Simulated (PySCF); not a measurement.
B(CNMe)F3: computed shieldings and shifts

B(CNMe)F3, C2H3BF3N, point group C3.

Geometry (Å), atoms numbered from 1 in this order:
```xyz
10

B     0.0324   -0.0659   -2.2097
C     0.0146   -0.0192   -0.4529
N     0.0039    0.0072    0.7024
C    -0.0063    0.0486    2.1103
H    -1.0376   -0.0600    2.4731
H     0.4020    1.0097    2.4509
H     0.6082   -0.7718    2.5053
F     1.3585   -0.1564   -2.5095
F    -0.5563    1.1105   -2.5633
F    -0.6949   -1.1795   -2.5021
```

GIAO calculations in PySCF 2.14 on the PBE0-D3(BJ)/def2-SVP structure: isolated species, non-relativistic, equivalent atoms averaged; basis pcSseg-1.

Problem. Give the isotropic shieldings (ppm) with B3LYP, PBE0.

Solution. 
| atoms | environment | B3LYP | PBE0 |
| --- | --- | --- | --- |
| F8/F9/F10 | fluorine bonded to B | 312.9 | 316.6 |
| N3 | nitrogen bonded to 2 C | 100.7 | 104.1 |
| C2 | carbon bonded to B, N | 39.6 | 43.5 |
| C4 | carbon bonded to N, 3 H | 153.7 | 158.7 |
| B1 | boron bonded to C, 3 F | 101.0 | 103.9 |
| H5/H6/H7 | hydrogen on a carbon bonded to N | 28.09 | 27.97 |
| HOMO–LUMO gap (eV) | – | 8.41 | 9.02 |

Problem. And the chemical shifts, against references computed in the same way?

Solution. 
```csv
atoms,"nucleus, reference",B3LYP,PBE0
F8/F9/F10,"19F, CFCl3",-140.9,-139.4
N3,"15N, NH3",162.8,161.5
C2,"13C, TMS",139.7,140.9
C4,"13C, TMS",25.5,25.7
B1,"11B, BF3·OEt2",-3.2,-3.2
H5/H6/H7,"1H, TMS",3.30,3.29
```

Problem. Which part of the shielding of F8/F9/F10 depends on the functional?

Solution. Diamagnetic: B3LYP 470, PBE0 468 ppm; paramagnetic: B3LYP -157, PBE0 -152 ppm. The diamagnetic part, set mainly by inner electrons, hardly moves; the paramagnetic part goes with low-lying magnetically allowed excitations and carries the spread.

Problem. What couplings does B3LYP/pcJ-1 (spin–dipole term only in couplings to heteroatoms) give?

Solution. 1J(C4,H5) = 152.8, 1J(B1,F8) = -65.5, 1J(B1,C2) = 56.1, 1J(C2,N3) = -35.6, 1J(N3,C4) = -17.0, 2J(C2,F8) = 100.5, 2J(H5,H6) = -16.9, 2J(N3,H5) = 3.1, 2J(B1,N3) = -2.8, 2J(F8,F9) = -2.6, 2J(C2,C4) = -2.1, 3J(N3,F8) = -5.4, 3J(C2,H5) = 4.6 Hz (averaged over equivalent pairs; isotopes 13C, 1H, 11B, 19F, 15N).

Unscaled 19F shifts against computed CFCl3 carry errors that often reach 10 to 50 ppm. Experimental scales use liquid or dissolved standards, which lie at an offset from isolated NH3 (liquid NH3: subtract about 20 ppm). Unscaled 15N shifts of sp2 nitrogen come out 20 to 40 ppm too high even then.

Wall times with 10 atoms in the input: B3LYP/pcSseg-1 NMR shielding, 9.3 s; PBE0/pcSseg-1 NMR shielding, 13 s; B3LYP/pcJ-1 indirect spin-spin coupling, 40 s. They ran on one thread of Arm Neoverse V2. This isn't a like-for-like benchmark. The hosts were shared with other jobs.
